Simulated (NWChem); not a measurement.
System: Al2F6; SMILES of its parts [F][Al]([F])[F].[F][Al]([F])[F]

NWChem input:

```
start job
memory heap 200 mb stack 900 mb global 1100 mb
geometry units angstroms noautosym nocenter noautoz
  Al     0.000000     1.378695     0.000000
  Al     0.000000    -1.378695     0.000000
  F      0.000000     0.000000     1.180686
  F      1.442870     2.159553     0.000000
  F     -1.442870     2.159553     0.000000
  F      0.000000     0.000000    -1.180686
  F      1.442870    -2.159553     0.000000
  F     -1.442870    -2.159553     0.000000
end
basis spherical
  * library cc-pvtz
end
dft
  xc xpbe96 cpbe96
  iterations 150
  semidirect filesize 400000000
end
property
  efieldgrad
end
task dft property
```

Excerpt of the output:

```
             Northwest Computational Chemistry Package (NWChem) 7.3.0
             --------------------------------------------------------

                             Geometry "geometry" -> ""
                             -------------------------

 Output coordinates in angstroms (scale by  1.889725989 to convert to a.u.)

  No.       Tag          Charge          X              Y              Z
 ---- ---------------- ---------- -------------- -------------- --------------
    1 Al                  13.0000     0.00000000     1.37869500     0.00000000
    2 Al                  13.0000     0.00000000    -1.37869500     0.00000000
    3 F                    9.0000     0.00000000     0.00000000     1.18068600
    4 F                    9.0000     1.44287000     2.15955300     0.00000000
    5 F                    9.0000    -1.44287000     2.15955300     0.00000000
    6 F                    9.0000     0.00000000     0.00000000    -1.18068600
    7 F                    9.0000     1.44287000    -2.15955300     0.00000000
    8 F                    9.0000    -1.44287000    -2.15955300     0.00000000

 Effective nuclear repulsion energy (a.u.)     589.0371512669

  pbe96 is a nonlocal functional; adding pw91lda local functional.
                              NWChem Property Module
                              ----------------------

  itol2e modified to match energy
  convergence criterion.

                                 NWChem DFT Module
                                 -----------------

 Summary of "ao basis" -> "ao basis" (spherical)
 ------------------------------------------------------------------------------
       Tag                 Description            Shells   Functions and Types
 ---------------- ------------------------------  ------  ---------------------
 Al                         cc-pvtz                 12       34   5s4p2d1f
 F                          cc-pvtz                 10       30   4s3p2d1f

  itol2e modified to match energy
  convergence criterion.

            General Information
            -------------------
          SCF calculation type: DFT
          Wavefunction type:  closed shell.
          No. of atoms     :     8
          No. of electrons :    80
           Alpha electrons :    40
            Beta electrons :    40
          Charge           :     0
          Spin multiplicity:     1
          Use of symmetry is: off; symmetry adaption is: off
          Maximum number of iterations: 150
          AO basis - number of functions:   248
                     number of shells:    84
          Convergence on energy requested:  1.00D-07
          Convergence on density requested:  1.00D-05
          Convergence on gradient requested:  5.00D-04

              XC Information
              --------------
          PerdewBurkeErnzerhof Exchange Functional  1.000
            Perdew 1991 LDA Correlation Functional  1.000 local
           PerdewBurkeErnz. Correlation Functional  1.000 non-local

             Grid Information
             ----------------
          Grid used for XC integration:  fine
          Radial quadrature: Mura-Knowles
          Angular quadrature: Lebedev.
          Tag              B.-S. Rad. Rad. Pts. Rad. Cut. Ang. Pts.
          ---              ---------- --------- --------- ---------
          Al                  1.25      123          12.0       770
          F                   0.50       70          12.0       590
          Grid pruning is: on
          Number of quadrature shells:   666
          Spatial weights used:  Erf1

      Superposition of Atomic Density Guess
      -------------------------------------

 Sum of atomic energies:       -1080.23050526

      Non-variational initial energy
      ------------------------------

 Total energy =   -1081.065460
 1-e energy   =   -2682.311096
 2-e energy   =    1012.208485
 HOMO         =      -0.670863
 LUMO         =      -0.090807

------------------------------------------------------------
EAF file 0: "./job.aoints.0" size=630718464 bytes
------------------------------------------------------------
               write      read    awrite     aread      wait
               -----      ----    ------     -----      ----
     calls:     1203         0         0         0         0
   data(b): 6.31e+08  0.00e+00  0.00e+00  0.00e+00
   time(s): 0.00e+00  0.00e+00  0.00e+00  0.00e+00  0.00e+00
rate(mb/s): 0.00e+00  0.00e+00
------------------------------------------------------------

   convergence    iter        energy       DeltaE   RMS-Dens  Diis-err
 ---------------- ----- ----------------- --------- --------- ---------
 d= 0,ls=0.0,diis     1  -1083.5938562684 -1.67D+03  6.47D-03  2.79D+00
 d= 0,ls=0.0,diis     2  -1083.0498609741  5.44D-01  3.78D-03  1.03D+01
 d= 0,ls=0.0,diis     3  -1083.8365797326 -7.87D-01  7.44D-04  1.23D-01
 d= 0,ls=0.0,diis     4  -1083.8350259140  1.55D-03  3.85D-04  1.47D-01
 d= 0,ls=0.0,diis     5  -1083.8448721899 -9.85D-03  7.04D-05  1.37D-03
  Resetting Diis
 d= 0,ls=0.0,diis     6  -1083.8449809246 -1.09D-04  8.68D-06  3.22D-05
 d= 0,ls=0.0,diis     7  -1083.8449833594 -2.43D-06  2.13D-06  5.95D-07
 d= 0,ls=0.0,diis     8  -1083.8449833525  6.93D-09  1.12D-06  5.75D-07

         Total DFT energy =    -1083.844983352451
      One electron energy =    -2685.679963591916
           Coulomb energy =     1112.397267685163
    Exchange-Corr. energy =      -99.599438712642
 Nuclear repulsion energy =      589.037151266943

 Numeric. integr. density =       80.000002097977

                       DFT Final Molecular Orbital Analysis
                       ------------------------------------

 Vector   38  Occ=2.000000D+00  E=-3.671022D-01
              MO Center= -1.3D-06,  1.2D-05,  1.4D-09, r^2= 6.9D+00
   Bfn.  Coefficient  Atom+Function         Bfn.  Coefficient  Atom+Function
  ----- ------------  ---------------      ----- ------------  ---------------
   108      0.219955  4 F  pz               138     -0.219955  5 F  pz
   198      0.219954  7 F  pz               228     -0.219954  8 F  pz
   105      0.189706  4 F  pz               135     -0.189706  5 F  pz
   195      0.189705  7 F  pz               225     -0.189705  8 F  pz
   111      0.164622  4 F  pz               141     -0.164621  5 F  pz

 Vector   39  Occ=2.000000D+00  E=-3.630097D-01
              MO Center= -1.2D-06, -2.0D-05, -5.8D-11, r^2= 7.0D+00
   Bfn.  Coefficient  Atom+Function         Bfn.  Coefficient  Atom+Function
  ----- ------------  ---------------      ----- ------------  ---------------
   107      0.178538  4 F  py               137     -0.178538  5 F  py
   197      0.178540  7 F  py               227     -0.178540  8 F  py
   104      0.153950  4 F  py               134     -0.153950  5 F  py
   194      0.153951  7 F  py               224     -0.153951  8 F  py
   106     -0.136088  4 F  px               110      0.135842  4 F  py

 Vector   40  Occ=2.000000D+00  E=-3.613466D-01
              MO Center= -9.1D-07,  2.0D-05,  2.2D-09, r^2= 6.9D+00
   Bfn.  Coefficient  Atom+Function         Bfn.  Coefficient  Atom+Function
  ----- ------------  ---------------      ----- ------------  ---------------
   107      0.185007  4 F  py               137     -0.185007  5 F  py
   197     -0.185005  7 F  py               227      0.185005  8 F  py
   104      0.159205  4 F  py               134     -0.159205  5 F  py
   194     -0.159203  7 F  py               224      0.159203  8 F  py
   110      0.140635  4 F  py               140     -0.140635  5 F  py

[...]

          -----------------------
          Electric field gradient
          -----------------------

 1 a.u. = 0.324123 10**(16) esu/cm**3  ( or statvolts/cm**2 ) = 0.97174 10**(22) v/m**2

 ------------------------------------------------------------
   Atom      X         Y         Z
 ------------------------------------------------------------
    1 Al   0.00000   2.60536   0.00000
 ------------------------------------------------------------

 Electric field gradient in molecular frame (a.u.)
         XX             YY             ZZ             XY             XZ             YZ
 ------------------------------------------------------------------------------------------
        0.587452       0.006013      -0.593465      -0.000000      -0.000000      -0.000000

 Principal components (a.u.) and orientation
 of principal axis w.r.t. absolute frame                      Asymmetry parameter eta
 --------------------------------------------------------------------------------------
       -0.593465       0.587452       0.006013                       0.979737

        0.000000       1.000000       0.000000
        0.000000      -0.000000       1.000000
        1.000000      -0.000000      -0.000000

 ------------------------------------------------------------
   Atom      X         Y         Z
 ------------------------------------------------------------
    2 Al   0.00000  -2.60536   0.00000
 ------------------------------------------------------------

 Electric field gradient in molecular frame (a.u.)
         XX             YY             ZZ             XY             XZ             YZ
 ------------------------------------------------------------------------------------------
        0.587452       0.006013      -0.593465       0.000000       0.000000       0.000000

 Principal components (a.u.) and orientation
 of principal axis w.r.t. absolute frame                      Asymmetry parameter eta
 --------------------------------------------------------------------------------------
       -0.593465       0.587452       0.006013                       0.979736

       -0.000000       1.000000      -0.000000
       -0.000000       0.000000       1.000000
        1.000000       0.000000       0.000000

 ------------------------------------------------------------
   Atom      X         Y         Z
 ------------------------------------------------------------
    3 F    0.00000   0.00000   2.23117
 ------------------------------------------------------------

 Electric field gradient in molecular frame (a.u.)
         XX             YY             ZZ             XY             XZ             YZ
 ------------------------------------------------------------------------------------------
        0.679656      -0.745783       0.066127       0.000000       0.000000      -0.000000

 Principal components (a.u.) and orientation
 of principal axis w.r.t. absolute frame                      Asymmetry parameter eta
 --------------------------------------------------------------------------------------
       -0.745783       0.679656       0.066127                       0.822663

       -0.000000       1.000000      -0.000000
        1.000000       0.000000      -0.000000
        0.000000       0.000000       1.000000

 ------------------------------------------------------------
   Atom      X         Y         Z
 ------------------------------------------------------------
    4 F    2.72663   4.08096   0.00000
 ------------------------------------------------------------

 Electric field gradient in molecular frame (a.u.)
         XX             YY             ZZ             XY             XZ             YZ
 ------------------------------------------------------------------------------------------
       -0.433146       0.152789       0.280357      -0.443837      -0.000000       0.000000

 Principal components (a.u.) and orientation
 of principal axis w.r.t. absolute frame                      Asymmetry parameter eta
 --------------------------------------------------------------------------------------
       -0.671989       0.391631       0.280357                       0.165589

        0.880593      -0.473873       0.000000
        0.473873       0.880593      -0.000000
        0.000000       0.000000       1.000000

 ------------------------------------------------------------
   Atom      X         Y         Z
 ------------------------------------------------------------
    5 F   -2.72663   4.08096   0.00000
 ------------------------------------------------------------

 Electric field gradient in molecular frame (a.u.)
         XX             YY             ZZ             XY             XZ             YZ
 ------------------------------------------------------------------------------------------
       -0.433146       0.152789       0.280357       0.443837       0.000000      -0.000000

 Principal components (a.u.) and orientation
 of principal axis w.r.t. absolute frame                      Asymmetry parameter eta
 --------------------------------------------------------------------------------------
       -0.671989       0.391631       0.280357                       0.165589

        0.880593       0.473873      -0.000000
       -0.473873       0.880593      -0.000000
       -0.000000       0.000000       1.000000

 ------------------------------------------------------------
   Atom      X         Y         Z
 ------------------------------------------------------------
    6 F    0.00000   0.00000  -2.23117
 ------------------------------------------------------------

 Electric field gradient in molecular frame (a.u.)
         XX             YY             ZZ             XY             XZ             YZ
 ------------------------------------------------------------------------------------------
        0.679656      -0.745783       0.066127       0.000000      -0.000000       0.000000

 Principal components (a.u.) and orientation
 of principal axis w.r.t. absolute frame                      Asymmetry parameter eta
 --------------------------------------------------------------------------------------
       -0.745783       0.679656       0.066127                       0.822663

       -0.000000       1.000000       0.000000
        1.000000       0.000000       0.000000
       -0.000000      -0.000000       1.000000

 ------------------------------------------------------------
   Atom      X         Y         Z
 ------------------------------------------------------------
    7 F    2.72663  -4.08096   0.00000
 ------------------------------------------------------------

 Electric field gradient in molecular frame (a.u.)
         XX             YY             ZZ             XY             XZ             YZ
 ------------------------------------------------------------------------------------------
       -0.433146       0.152789       0.280357       0.443837      -0.000000      -0.000000

 Principal components (a.u.) and orientation
 of principal axis w.r.t. absolute frame                      Asymmetry parameter eta
 --------------------------------------------------------------------------------------
       -0.671989       0.391631       0.280357                       0.165589

        0.880593       0.473873       0.000000
       -0.473873       0.880593       0.000000
        0.000000      -0.000000       1.000000

 ------------------------------------------------------------
   Atom      X         Y         Z
 ------------------------------------------------------------
    8 F   -2.72663  -4.08096   0.00000
 ------------------------------------------------------------

 Electric field gradient in molecular frame (a.u.)
         XX             YY             ZZ             XY             XZ             YZ
 ------------------------------------------------------------------------------------------
       -0.433146       0.152789       0.280357      -0.443837       0.000000       0.000000

 Principal components (a.u.) and orientation
 of principal axis w.r.t. absolute frame                      Asymmetry parameter eta
 --------------------------------------------------------------------------------------
       -0.671989       0.391631       0.280357                       0.165589

        0.880593      -0.473873       0.000000
        0.473873       0.880593      -0.000000
       -0.000000       0.000000       1.000000
```

Level: PBE/cc-pVTZ. All runs use the structure optimised with B3LYP/6-31G* (spherical d). NWChem prints the field gradient with the sign opposite to the second derivative of the potential.
